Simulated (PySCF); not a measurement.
Isomers of C3H2ClNSe, mass 166.904 u with the commonest isotopes. Level of theory: PySCF, PBE0-D3(BJ)/def2-SVP geometry optimisation, gas phase. One conformer each, none proved a minimum here; rigid rotors.

Question: Order these by rotational constant B, largest first.
A. `Clc1cnc[se]1`
B. `ClC1=CC=N[Se]1`
C. `Clc1cc[se]n1`
D. `ClC1=C[Se]C=N1`

Answer: A (1667 MHz), B (1629 MHz), C (1090 MHz), D (1040 MHz).

Question: Order these by dipole moment, smallest first.
A. `Clc1ccn[se]1`
B. `Clc1cn[se]c1`
C. `Clc1c[se]cn1`
D. `Clc1cc[se]n1`

Answer: A (1.35 D), B (1.64 D), C (2.67 D), D (3.19 D).

Question: Order these by rotational constant A, smallest first.
A. `Clc1cc[se]n1`
B. `Clc1c[se]cn1`
C. `Clc1cnc[se]1`
D. `c1cn[se]c1Cl`

Answer: C (3368 MHz), D (3606 MHz), A (6285 MHz), B (6657 MHz).

```json
{"SMILES": "Clc1c[se]cn1", "point group": "Cs", "Ia (u·Å²)": "75.92", "Ib (u·Å²)": "485.93", "Ic (u·Å²)": "561.86", "κ": "-0.95", "μa (D)": "2.50", "μb (D)": "0.95", "μc (D)": "0.00"}
{"SMILES": "Clc1cn[se]c1", "point group": "Cs", "Ia (u·Å²)": "76.61", "Ib (u·Å²)": "484.17", "Ic (u·Å²)": "560.78", "κ": "-0.95", "μa (D)": "0.10", "μb (D)": "1.64", "μc (D)": "0.00"}
{"SMILES": "Clc1ccn[se]1", "point group": "Cs", "Ia (u·Å²)": "140.14", "Ib (u·Å²)": "310.33", "Ic (u·Å²)": "450.48", "κ": "-0.59", "μa (D)": "1.21", "μb (D)": "0.60", "μc (D)": "0.00"}
{"SMILES": "Clc1cnc[se]1", "point group": "Cs", "Ia (u·Å²)": "150.07", "Ib (u·Å²)": "303.21", "Ic (u·Å²)": "453.28", "κ": "-0.51", "μa (D)": "0.49", "μb (D)": "1.21", "μc (D)": "0.00"}
{"SMILES": "Clc1cc[se]n1", "point group": "Cs", "Ia (u·Å²)": "80.41", "Ib (u·Å²)": "463.70", "Ic (u·Å²)": "544.11", "κ": "-0.94", "μa (D)": "1.86", "μb (D)": "2.59", "μc (D)": "0.00"}
```

Timing: 5 timed runs behind this (PBE0-D3(BJ)/def2-SVP geometry optimisation; inputs of 8 atoms) needed 24 to 35 s of wall time each (median 31 s), on one thread (processor not recorded).
